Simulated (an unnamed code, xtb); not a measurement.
One start, two levels: C2H8Ge2 (intended: SMILES [CH2]1[GeH2][CH2][GeH2]1), H7 moved onto C3.

```xyz
12

C      0.4608     1.2301     0.5726
Ge    -0.1023     1.1648    -1.2873
C     -0.5470    -0.6738    -0.8375
Ge     0.0162    -0.6086     1.0224
H     -0.1485     1.9500     1.1566
H      1.5505     1.4178     0.6608
H     -0.8442    -1.3092     0.0357
H      1.0924     1.2600    -2.2696
H     -1.6367    -0.8616    -0.9257
H      0.0623    -1.3937    -1.4215
H     -1.1785    -0.7037     2.0049
H      1.2751    -1.4722     1.2888
```
Charge 0, spin multiplicity 1. Bonds lost and formed are counted against the intended structure, not the start.

With GFN2-xTB (xtb) the first stationary point (minimum) lies 106.5 kcal/mol below the start; it rearranges (lost Ge2–C3, Ge2–H7; formed C3–H7), SMILES [CH3][GeH2][CH2][GeH]; point group C1.

### Question
What does PBE0/def2-TZVP, restricted in the unnamed code give from the same start?

### Answer
The same connectivity: the first stationary point (minimum) lies 99.1 kcal/mol below the start; it rearranges (lost Ge2–C3, Ge2–H7; formed C3–H7), SMILES [CH3][GeH2][CH2][GeH]; point group C1.
Bonds (Å): C1–Ge2 1.975, C1–Ge4 1.975, C1–H5 1.091, C1–H6 1.094, Ge2–H8 1.603, C3–Ge4 1.961, C3–H7 1.091, C3–H9 1.091, C3–H10 1.093, Ge4–H11 1.544, Ge4–H12 1.541; angles (°): Ge2–C1–Ge4 109.4, Ge2–C1–H5 111.7, Ge2–C1–H6 111.7, Ge4–C1–H5 109.2, Ge4–C1–H6 104.9, H5–C1–H6 109.7, C1–Ge2–H8 93.4, Ge4–C3–H7 110.1, Ge4–C3–H9 110.7, Ge4–C3–H10 111.0, H7–C3–H9 108.4, H7–C3–H10 107.8, H9–C3–H10 108.6, C1–Ge4–C3 111.7 (the first ones only). PBE0: Another start of this set ends 14.8 kcal/mol lower at this level (the intended four-membered ring: bonds 4 C–Ge, 4 C–H, 4 Ge–H, with a short Ge···Ge contact across the ring that only the distance rule counts as a bond; D2h). Bonds are judged by distance (1.2 times the sum of covalent radii, 1.32 for bridging hydrogen, 1.5 where pieces are held stiffly; atoms across a flat four-ring of two O, N, S or halogen bridges, and doubly bridged s-block atoms, are not joined).
